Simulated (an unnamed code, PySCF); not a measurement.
In(F)2(OH)(OH2) (F₂H₃InO₂), SMILES O.[F][In]([OH])[F] (of its parts, which are bonded in the computed structure), neutral, multiplicity 1.

The structure is a stationary point at r2SCAN-D4/def2-SVP. The structure was generated by enumeration; whether it is a known compound was not checked. The def2 effective core potentials stand for the cores of In; spin–orbit coupling is left out. One conformer was computed; it need not be the lowest.

Vertical ionisation energy (IE) and electron affinity (EA) in eV. Rows of orbital energies are one-electron estimates. Where ΔSCF, EOM or ADC give a negative EA the extra electron is unbound and the value depends on the basis.

| level | IE | EA |
|---|---|---|
| −ε(HOMO), −ε(LUMO), B3LYP/def2-TZVP (PySCF) | 8.78 | 2.55 |
| −ε(HOMO), −ε(LUMO), PBE/def2-TZVP (PySCF) | 7.29 | 3.10 |
| ΔSCF, CAM-B3LYP/def2-SVPD (unnamed code), final states of multiplicity 2 and 2 | 11.87 | 0.69 |
| ΔSCF, PBE/def2-SVPD (unnamed code), final states of multiplicity 2 and 2 | ___ | ___ |

Task: Complete the blanks. (Estimate from the structure and the level; the computed values follow.)

Result: 
- ΔSCF, PBE/def2-SVPD (unnamed code), final states of multiplicity 2 and 2, IE: 11.11
- ΔSCF, PBE/def2-SVPD (unnamed code), final states of multiplicity 2 and 2, EA: 0.82

Task: What vertical singlet–triplet gap does ΔSCF give with CAM-B3LYP/def2-SVPD (unnamed code) and with PBE/def2-SVPD (unnamed code)? (An estimate is asked for; the answer gives what the named calculation found.)

Result: 5.18 and 4.64 eV (triplet above singlet where positive).
